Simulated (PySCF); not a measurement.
Species: C5H12Si.
Z-matrix (Å and degrees, PBE0-D3(BJ)/def2-SVP geometry), rows numbered from 1:
```
C 
C   1  1.3337
C   2  1.4954  1  125.40
C   3  1.5296  2  113.18  1   120.57
C   4  1.5268  3  113.21  2   179.01
Si  5  1.8861  4  114.33  3   178.33
H   1  1.0953  2  121.46  3     0.52
H   1  1.0931  2  121.57  3  -179.68
H   2  1.0985  1  118.73  3   179.25
H   3  1.1033  2  109.77  1    -2.26
H   3  1.1060  2  109.28  1  -118.47
H   4  1.1040  3  108.77  2   -58.21
H   4  1.1048  3  109.07  2    56.55
H   5  1.1045  4  110.31  3   -59.63
H   5  1.1048  4  110.22  3    56.76
H   6  1.4970  5  110.55  4    60.07
H   6  1.4967  5  110.47  4   -59.58
H   6  1.4959  5  110.61  4  -179.74
```

Linear response at CAM-B3LYP/def2-SVPD (PySCF, frozen core in the response, non-relativistic).

Static isotropic polarisability: 92.00 au (13.63 Å³), principal values 78.4, 80.5, 117.1 au.

Q: What is the polarisability at 1064 nm and at the sodium D line?

A: 92.87 au at 1064 nm (+0.9 %), 94.93 au at 589.3 nm (+3.2 %). The rise at 589.3 nm is 3.37 times that at 1064 nm; a pure ω² law gives 3.26. The lowest singlet lies at 170 nm, shorter than both wavelengths.

Q: What is the isotropic C6 coefficient between two such molecules, C6 = (3/π)∫α(iω)² dω?

A: 3210 au (Eh·bohr⁶) by a ten-point quadrature over imaginary frequencies, which is 1920 eV·Å⁶ or 185 J·nm⁶/mol.

Q: Which effective excitation energy ω̄ makes London's formula C6 = (3/4)α²ω̄ exact here?

A: ω̄ = 4·C6/(3α²) = 0.506 Eh = 13.8 eV. A one-pole form α(ω) = α/(1 − ω²/ω̄²) fitted to the 1064 nm value gives 12.1 eV. London's choice of the ionisation energy (9.59 eV, ΔSCF at the same level) gives C6 = 2240 au, 30 % too low.

Q: What three-body coefficient follows from the one-pole estimate C9 = (3/4)·α·C6?

A: 221000 au. This is an estimate from the two numbers above, not a computed integral.

Q: How many electrons N does the Slater–Kirkwood formula C6 = (3/4)·√N·α^(3/2) need to give this C6?

A: N = (4·C6/3)²/α³ = 23.5; the species has 56 electrons in all.

Q: How anisotropic is the static polarisability, by Δα² = ½[(α1 − α2)² + (α2 − α3)² + (α3 − α1)²]?

A: Δα = 37.7 au, or 0.41 of the isotropic value.

Q: What molar refraction at the D line follows from R = (4π/3)·N_A·α′, with α′ the polarisability volume?

A: α′ = 14.07 Å³ gives R = 35.48 cm³/mol, for isolated, non-vibrating species.

Q: What n − 1 at the D line would an ideal gas of it have at 273.15 K and 1 atm (2.6868 × 10¹⁹ cm⁻³), by n − 1 = 2π·N·α′?

A: 23.75 × 10⁻⁴, a formal value whether or not that pressure can be reached.

One conformer stands for the species.

Timing: the TDDFT CAM-B3LYP/def2-SVPD run behind this (18 atoms in its input) took 89 s on one thread of Intel Xeon Platinum 8488C, with a peak memory of 1.1 GiB. The host was shared with other jobs.
